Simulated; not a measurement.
All-electron atom: Pu LXXX in [Ne] 3s2 3p3.

All-electron calculation, scalar-relativistic Kohn-Sham, SCAN, spin-polarised, spherical densities, finite nucleus; open shells are filled with parallel spins first (spin-orbit coupling, left out, can overturn this in heavy ions); meta-GGA in the generalised Kohn-Sham scheme; Fermi nuclear charge, rms radius 5.8948 fm. Program: a radial shooting solver on a logarithmic mesh with Libxc functionals.

Energy parts (eV):
| part | energy |
|---|---|
| total | -577013.20 |
| kinetic | 718826.71 |
| electron-nucleus | -1333947.06 |
| Hartree | 44174.79 |
| exchange-correlation | -6067.64 |

Orbitals (lengths in bohr, moments of r in powers of bohr; r(max) is where P^2 peaks):
orbital  occ.  eigenvalue (eV)      <r^2>    r(max)
1s up       1        -129812.7  0.0002462  0.007814
1s down     1        -129795.1  0.0002461  0.007813
2s up       1        -30306.85   0.003593   0.04648
2s down     1        -30294.71   0.003591   0.04650
2p up       3        -26288.43   0.003221   0.03986
2p down     3        -26269.95   0.003220   0.03989
3s up       1        -12161.43    0.02061    0.1271
3s down     1        -12094.12    0.02065    0.1272
3p up       3        -11000.50    0.02140    0.1285

The highest occupied level is 3p up at -11000.5 eV. The spin density at the nucleus is 204.9 e/bohr^3 (1s -479.1, 2s 408.6, 3s 275.3). Spin moment in Bohr magnetons: 3. Summed over all electrons, <r^2> = 0.1325 bohr^2, which gives a Langevin (diamagnetic) susceptibility term of -0.105 x 10^-6 cm^3/mol. The density falls to 0.001 e/bohr^3 at r = 0.43 bohr. The electron density at the nucleus is 7.997e+06 e/bohr^3 (large components only). For comparison, the ionisation energy in NIST's Atomic Spectra Database is 10730 eV (theoretical). In exact Kohn-Sham theory the highest level is minus the ionisation energy; the functional's error, spin-orbit coupling or QED terms that a run lacks, the filling of open shells and the uncertainty of a tabulated value can all part the two.

Empty levels of this run are not shown, since the potential may be unsettled where no density lies.

Timing: the run behind this took 0.18 s (wall time) on one thread (processor not recorded).
